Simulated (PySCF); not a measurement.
Al(Me)(OH)(PH2) (CH6AlOP), SMILES [CH3][Al]([OH])[PH2].

Geometry: B3LYP-D3(BJ)/def2-SVP. The structure was generated by enumeration; whether it is a known compound was not checked. The values are those of a single conformer.

Two levels are set side by side: PBE/def2-TZVP (PySCF) and PBE0/def2-TZVP (PySCF). Same geometry, gas phase. Differences are taken from unrounded values.

```json
[
 {"quantity": "orbital gap (eV)", "PBE0": "6.63", "PBE": "4.76", "PBE minus PBE0": "-1.86"},
 {"quantity": "highest occupied level (eV)", "PBE0": "-7.04", "PBE": "-5.94", "PBE minus PBE0": "1.11"},
 {"quantity": "lowest empty level (eV)", "PBE0": "-0.42", "PBE": "-1.18", "PBE minus PBE0": "-0.76"},
 {"quantity": "dipole moment (D)", "PBE0": "0.64", "PBE": "0.61", "PBE minus PBE0": "-0.03"},
 {"quantity": "mean polarisability (bohr³)", "PBE0": "69.2", "PBE": "72.2", "PBE minus PBE0": "3.0"}
]
```

PBE's occupied levels lie high since its potential decays too fast outside the molecule; exact exchange lowers them and widens the gap. Loosely held outer electrons make PBE densities more polarisable. Differences between two approximate levels are no errors against the true value.

Rough cost on one machine, each run with all the roots and properties that it gave: PBE0 against PBE within a factor of 2.
